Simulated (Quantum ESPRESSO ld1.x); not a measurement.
Rn V, 82 electrons, occupied as [Xe] 4f14 5d9.5 6s2 6p2 5f0.5 (fractional occupations, a model configuration). Method: Dirac Kohn-Sham, revPBE, spin-unpolarised, spherical densities, point nucleus; open shells are shared between the two j in proportion to 2j + 1; computed with ld1.x of Quantum ESPRESSO 7.5.

Normalised radial functions P(r) = r R(r) (large component), r in bohr:

```
   r/bohr * 5d3/2 (the largest magnitude, 1.13, reaches the edge; | marks zero)
0.0006794                             *
0.0009134                             *
 0.001228                             *
 0.001664                             *
 0.002238                             *
 0.003008                             *
 0.004077                             *
 0.005482                             *
  0.00737                             *
 0.009988                             *
  0.01343                             *
  0.01805                             |*
  0.02447                             | *
   0.0329                             |  *
  0.04423                             |    *
  0.05994                             |       *
  0.08059                             |         *
   0.1084                             |        *
   0.1468                             |   *
   0.1974                        *    |
   0.2654                *            |
   0.3597                 *           |
   0.4837                             |*
   0.6503                             |                 *
   0.8813                             |                          *
    1.185                             |                      *
    1.593                             |            *
    2.159                             |    *
    2.903                             |*
    3.903                             *
    5.289                             *
    7.111                             *
```

5d3/2: eigenvalue -94.337 eV, 2 radial nodes at r = 0.168, 0.472 bohr, <r> = 1.04 bohr, 90 % of the charge inside 1.53 bohr.

Time and hardware: the run behind this took 1.1 s of wall time on one thread (processor not recorded).
